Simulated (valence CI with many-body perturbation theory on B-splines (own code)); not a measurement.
Results of a calculation; reference values are marked as such.
## Hyperfine factors and g values of Fm95+

Level of theory: relativistic CI+MBPT: three valence electrons over a frozen Dirac-Fock core [He], radial functions for each j: 11 s, 11 p, 10 d, 8 f, 5 g, 2 h, with the one-electron correlation potential Σ1, the two-electron term Σ2, the three-electron term Σ3, Breit, model QED; selected CI, second order for the rest, scaled by the run's own slope (own B-spline code, finite nucleus).

No measured spectrum was set against this ion. As an estimate, large intervals hold to a few tenths of a per cent, small ones and those within an open d or f shell to about a per cent.

A/g_I is the dipole constant over the nuclear g factor μ/I (μ in nuclear magnetons, uniformly magnetised nucleus), B/Q the quadrupole constant per barn. Both hold the static response of the core; the bare values leave it out. Large factors of s and p1/2 electrons are usually good to 5 to 10 %; those of open d and f shells near neutrality can be off by tens of per cent, and small factors of p3/2, d and f electrons come from cancelling terms and can be off by a factor of two or in sign, in half-filled shells by more. B is blank for J = 1/2, where it vanishes, and for nearly pure S terms. Energies count from the lowest level.

Levels are named by their leading jj configuration (3d3/2^4 stands for four electrons in 3d with j = 3/2), which in mixed levels can hold well under half, so a name can repeat and another be missing. Letters in brackets count levels of one name in rising energy.

| Level | E (eV) | g | A/g_I (MHz) | A/g_I bare | B/Q (MHz/b) | B/Q bare |
| --- | --- | --- | --- | --- | --- | --- |
| (2s^2 2p1/2) J=1/2 | 0 | 0.561 | 4.29e+07 | 4.28e+07 |  |  |
| (2s 2p1/2^2) J=1/2 | 471 | 1.925 | 1.17e+08 | 1.16e+08 |  |  |
| (2s^2 2p3/2) J=3/2 | 6213 | 1.265 | 2320000 | 2370000 | 4930000 | 4930000 |
| (2s 2p1/2 2p3/2) J=3/2 [a] | 6543 | 1.577 | 2.54e+07 | 2.52e+07 | 3840000 | 3840000 |
| (2s 2p1/2 2p3/2) J=5/2 | 6585 | 1.255 | 3.35e+07 | 3.33e+07 | 4620000 | 4620000 |
| (2s 2p1/2 2p3/2) J=3/2 [b] | 6707 | 0.944 | -33400 | 134000 | 2280000 | 2280000 |
| (2s 2p1/2 2p3/2) J=1/2 | 6709 | 1.275 | -4.97e+07 | -4.92e+07 |  |  |
| (2p1/2^2 2p3/2) J=3/2 | 7184 | 1.269 | 2190000 | 2290000 | 4830000 | 4830000 |
| (2s 2p3/2^2) J=5/2 | 12777 | 1.387 | 2.55e+07 | 2.53e+07 | 292000 | 293000 |
| (2s 2p3/2^2) J=1/2 | 12948 | 1.888 | 1.18e+08 | 1.17e+08 |  |  |
| (2s 2p3/2^2) J=3/2 | 12949 | 1.138 | -2.09e+07 | -2.06e+07 | -241000 | -241000 |
| (2p1/2 2p3/2^2) J=3/2 | 13315 | 1.405 | -5990000 | -5840000 | 119000 | 119000 |
| (2p1/2 2p3/2^2) J=5/2 | 13332 | 1.124 | 1.04e+07 | 1.05e+07 | -10600 | -10600 |
| (2p1/2 2p3/2^2) J=1/2 | 13428 | 0.561 | 4.32e+07 | 4.30e+07 |  |  |
| (2p3/2^3) J=3/2 | 19604 | 1.260 | 2230000 | 2330000 | -4970000 | -4980000 |
| (2s^2 3s) J=1/2 | 22450 | 1.959 | 3.48e+07 | 3.46e+07 |  |  |
| (2s^2 3p1/2) J=1/2 | 22596 | 0.630 | 1.33e+07 | 1.33e+07 |  |  |
| (2s 2p1/2 3s) J=1/2 [a] | 22761 | 2.342 | 7.02e+07 | 6.95e+07 |  |  |
| (2s 2p1/2 3s) J=3/2 | 22795 | 1.478 | 6.53e+07 | 6.48e+07 | -188000 | -189000 |
| (2s 2p1/2 3s) J=1/2 [b] | 22853 | 0.604 | 6.02e+07 | 5.99e+07 |  |  |
| (2s 2p1/2 3p1/2) J=1/2 [a] | 22882 | 0.217 | -3930000 | -3690000 |  |  |
| (2s 2p1/2 3p1/2) J=3/2 | 22914 | 1.032 | 5.83e+07 | 5.78e+07 | -180000 | -180000 |
| (2s 2p1/2 3p1/2) J=1/2 [b] | 23003 | 1.848 | 1.20e+08 | 1.19e+08 |  |  |
| (2p1/2^2 3s) J=1/2 | 23307 | 1.961 | 3.42e+07 | 3.39e+07 |  |  |
| (2p1/2^2 3p1/2) J=1/2 | 23416 | 0.622 | 1.35e+07 | 1.35e+07 |  |  |
| (2s^2 3p3/2) J=3/2 | 24432 | 1.303 | 726000 | 745000 | 1620000 | 1620000 |
| (2s^2 3d3/2) J=3/2 | 24512 | 0.770 | 458000 | 458000 | 317000 | 318000 |
| (2s 2p1/2 3p3/2) J=3/2 [a] | 24742 | 1.375 | 4900000 | 4870000 | 1590000 | 1600000 |
| (2s 2p1/2 3p3/2) J=5/2 | 24778 | 1.276 | 3.26e+07 | 3.23e+07 | 1420000 | 1420000 |
| (2s 2p1/2 3p3/2) J=3/2 [b] | 24788 | 1.213 | 1.79e+07 | 1.78e+07 | 474000 | 475000 |
| (2s 2p1/2 3p3/2) J=1/2 | 24792 | 1.347 | -5.26e+07 | -5.22e+07 |  |  |
| (2s 2p1/2 3d3/2) J=3/2 [a] | 24808 | 0.581 | -8650000 | -8520000 | 303000 | 304000 |
| (2s 2p1/2 3d3/2) J=5/2 | 24845 | 0.959 | 3.25e+07 | 3.23e+07 | 141000 | 142000 |
| (2s 2p1/2 3d3/2) J=3/2 [b] | 24865 | 1.087 | 3.08e+07 | 3.05e+07 | 205000 | 205000 |
| (2s 2p1/2 3d3/2) J=1/2 | 24871 | 0.456 | -5.32e+07 | -5.27e+07 |  |  |
| (2s^2 3d5/2) J=5/2 | 24938 | 1.173 | 338000 | 336000 | 331000 | 332000 |
| (2s 2p1/2 3d5/2) J=5/2 [a] | 25240 | 1.281 | 6700000 | 6610000 | 317000 | 319000 |
| (2p1/2^2 3p3/2) J=3/2 | 25262 | 1.259 | -7090000 | -7010000 | 1260000 | 1260000 |
| (2s 2p1/2 3d5/2) J=7/2 | 25276 | 1.191 | 2.32e+07 | 2.30e+07 | 130000 | 131000 |
| (2s 2p1/2 3d5/2) J=5/2 [b] | 25291 | 1.067 | 2870000 | 2880000 | 387000 | 388000 |

Time and hardware: the run behind this took 73 s of wall time on one thread of Arm Neoverse V2. The host was shared with other jobs.
